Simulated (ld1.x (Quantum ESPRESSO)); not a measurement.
thallium: TM pseudisation with PBE, fully relativistic reference atom.

ld1.x (Quantum ESPRESSO) 7.5 was run on this input:

```
&input
   title='Tl', zed=81., rel=2, dft='PBE', iswitch=3,
   config='[Xe] 4f14 5d10 6s1 6p0', rel_dist='average',
   nld=5, rlderiv=1.85, eminld=-13.0, emaxld=5.0, deld=0.04
 /
 &inputp
   pseudotype=2, tm=.true., lloc=1,
   nlcc=.false.,
   file_pseudopw='Tl.UPF', file_wfcaegen='ae.wfc', file_wfcncgen='nc.wfc', file_beta='beta', file_chi='chi'
 /
3
5S  1  0   2.00   0.00  1.00  1.00  0.0
5D  3  2  10.00   0.00  1.70  1.70  0.0
5P  2  1   6.00   0.00  1.45  1.45  0.0
 &test
   configts(1)='5s2 5p6 5d10 6s1 6p0'
 /
```

Command:

```bash
ld1.x < Tl.in > Tl.out
```

Output (shortened: banner, matrices, multipoles, cross overlaps and the repeated all-electron block are left out):

```
[... start of the log left out ...]
      Generating local pot.: lloc=1, j= 0.50, matching radius rcloc =   1.4500

      Generating local pot.: lloc=1, j= 1.50, matching radius rcloc =   1.4500

     Fully relativistic calculation: |psi|^2

     Wfc 5S LC norm =  0.99933873 SC norm =  0.00066115 missing  0.00000012

     Wfc 5D LC norm =  0.99970591 SC norm =  0.00029391 missing  0.00000017

     Wfc 5D LC norm =  0.99972557 SC norm =  0.00026762 missing  0.00000681

      Wfc   5S  rcut= 1.006  Using Troullier-Martins method

      Wfc   5D  rcut= 1.700  Using Troullier-Martins method

      Wfc   5D  rcut= 1.700  Using Troullier-Martins method

       Warning: n=2, l=0 expected 1 nodes, found 2
       Setting wfc to zero for this iteration
       (This warning will only be printed once per wavefunction)

     ------------------- End of pseudopotential generation -------------------

     Computing logarithmic derivative in   1.84378

       Warning: n=1, l=0 expected 0 nodes, found 1
       Setting wfc to zero for this iteration
       (This warning will only be printed once per wavefunction)

 %%%%%%%%%%%%%%%%%%%%%%%%%%%%%%%%%%%%%%%%%%%%%%%%%%%%%%%%%%%%%%%%%%%%%%%%%%%%%%
     Error in routine run_pseudo (1):
     Errors in PS-KS equation
 %%%%%%%%%%%%%%%%%%%%%%%%%%%%%%%%%%%%%%%%%%%%%%%%%%%%%%%%%%%%%%%%%%%%%%%%%%%%%%

     stopping ...
```

The run stopped because the pseudo-atom solver did not find the valence states with the expected number of nodes, which is the usual sign of a ghost state.

The run took about 0.63 s on one core of a shared server CPU.
